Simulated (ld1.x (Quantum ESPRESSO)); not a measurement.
# Scattering properties, ultrasoft potential for U

ld1.x (Quantum ESPRESSO) 7.5 input, shortened:

```
&input
   title='U', zed=92., rel=0, dft='PBESOL', iswitch=3,
   config='[Rn] 5f3 6d1 7s2 7p0'
 /
 &inputp
   pseudotype=3, tm=.true., lloc=-1, rcloc=2.80,
   nlcc=.true., new_core_ps=.true., rcore=0.65,
   which_augfun='PSQ', rmatch_augfun=0.90
 /
8
6S  1  0   2.00   0.00  2.15  2.50  0.0
7S  2  0   2.00   0.00  2.15  2.50  0.0
6P  2  1   6.00   0.00  3.35  3.65  0.0
7P  3  1   0.00   0.00  3.35  3.65  0.0
6D  3  2   1.00   0.00  3.10  3.65  0.0
6D  3  2   0.00   4.40  3.10  3.65  0.0
5F  4  3   3.00   0.00  0.95  1.30  0.0
5F  4  3   0.00  -0.30  0.95  1.30  0.0
 &test
   configts(1)='5f3 6s2 6p6 6d1 7s2 7p0'
 /
```

The phase is arctan(r·u′/u) with u = r·R(r), unwrapped; energies in Ry, scanned from -5 to 5 Ry. A pole is an energy at which the radial function vanishes at the test radius. The pseudo phase is shifted by a multiple of π to meet the all-electron one at the reference energy, and phase errors are pseudo minus all-electron; the curves can meet again beyond the range given. Levels narrower than the energy grid can be missing from the lists of poles.

Problem. For each channel, where are the poles, and over which energies does the pseudopotential scatter like the atom?

Solution.

```
channel  radius (bohr)  reference energy (Ry)  poles, all-electron      poles, pseudo  unbroken range about the reference energy with phases within 0.05 rad  phase error 1 Ry above the reference energy (rad)
      s           3.94                  -0.25          -2.63, 1.03  -2.63, 1.36, 3.42                                                              below 1.3                                             +0.020
      p           3.94                  -0.10          -1.60, 1.71        -1.54, 1.44                                                            -1.3 to 0.2                                             -0.051
      d           3.94                  -0.28           0.00, 3.13         0.01, 3.14                                                              below 1.1                                             +0.012
      f           3.94                  -0.72          -0.71, 1.90        -0.71, 1.90                                                              below 3.2                                             +0.000
```

The ghost test of this file was not conclusive. Its overlap operator is not positive definite in a basis up to 400 Ry (lowest eigenvalue s -14.56, p -0.34), so the file is unfit for use: the generalised eigenproblem breaks down once the basis is large enough, and its test numbers describe a broken file.

Phases in the p channel:

```json
{"E (Ry)": "-5.00", "all-electron": "1.451", "pseudo": "1.453"}
{"E (Ry)": "-4.48", "all-electron": "1.444", "pseudo": "1.446"}
{"E (Ry)": "-3.96", "all-electron": "1.434", "pseudo": "1.438"}
{"E (Ry)": "-3.44", "all-electron": "1.422", "pseudo": "1.427"}
{"E (Ry)": "-2.92", "all-electron": "1.406", "pseudo": "1.413"}
{"E (Ry)": "-2.40", "all-electron": "1.380", "pseudo": "1.394"}
{"E (Ry)": "-1.88", "all-electron": "1.301", "pseudo": "1.347"}
{"E (Ry)": "-1.36", "all-electron": "-1.752", "pseudo": "-1.817"}
{"E (Ry)": "-0.84", "all-electron": "-1.853", "pseudo": "-1.870"}
{"E (Ry)": "-0.32", "all-electron": "-2.041", "pseudo": "-2.045"}
{"E (Ry)": "0.20", "all-electron": "-3.063", "pseudo": "-3.109"}
{"E (Ry)": "0.72", "all-electron": "-4.396", "pseudo": "-4.454"}
{"E (Ry)": "1.24", "all-electron": "-4.626", "pseudo": "-4.671"}
{"E (Ry)": "1.76", "all-electron": "-4.720", "pseudo": "-4.766"}
{"E (Ry)": "2.28", "all-electron": "-4.790", "pseudo": "-4.843"}
{"E (Ry)": "2.80", "all-electron": "-4.874", "pseudo": "-4.946"}
{"E (Ry)": "3.32", "all-electron": "-5.065", "pseudo": "-5.177"}
{"E (Ry)": "3.84", "all-electron": "-6.389", "pseudo": "-6.199"}
{"E (Ry)": "4.36", "all-electron": "-7.549", "pseudo": "-7.358"}
{"E (Ry)": "4.88", "all-electron": "-7.719", "pseudo": "-7.610"}
```

The run behind this needed 1.6 s on one thread (processor not recorded).
